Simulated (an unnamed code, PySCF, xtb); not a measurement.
Isomers of C2H5NSi. All species are isolated molecules in the gas phase. One relaxed conformer stands for each flexible species; it need not be the lowest. Strings in code marks are SMILES.

Quantity: electronic energy of isomers of C2H5NSi relative to `N#CC[SiH3]`, in eV. The restricted reference of `C=NC=[SiH2]` and `C=N[SiH]=C` is unstable towards unrestricted orbitals.

Level 1: PBE-D3(BJ)/def2-TZVP // B3LYP-D3(BJ)/def2-TZVP (PySCF)
Level 2: frozen-core MP2/cc-pVTZ // B3LYP-D3(BJ)/def2-TZVP (unnamed code)
Level 3: HF/cc-pVTZ // B3LYP-D3(BJ)/def2-TZVP (unnamed code)
Level 4: GFN2-xTB (xtb)

| species | level 1 | level 2 | level 3 | level 4 |
|---|---|---|---|---|
| `C=N[SiH]=C` (C–N–Si–C torsion 47°) | 1.12 | 1.50 | 1.67 | 1.24 |
| `NC#C[SiH3]` | 1.18 | 1.35 | 1.37 | 0.93 |
| `C=NC=[SiH2]` (C–N–C–Si torsion 180°) | 1.73 | 2.23 | 2.53 | 1.28 |
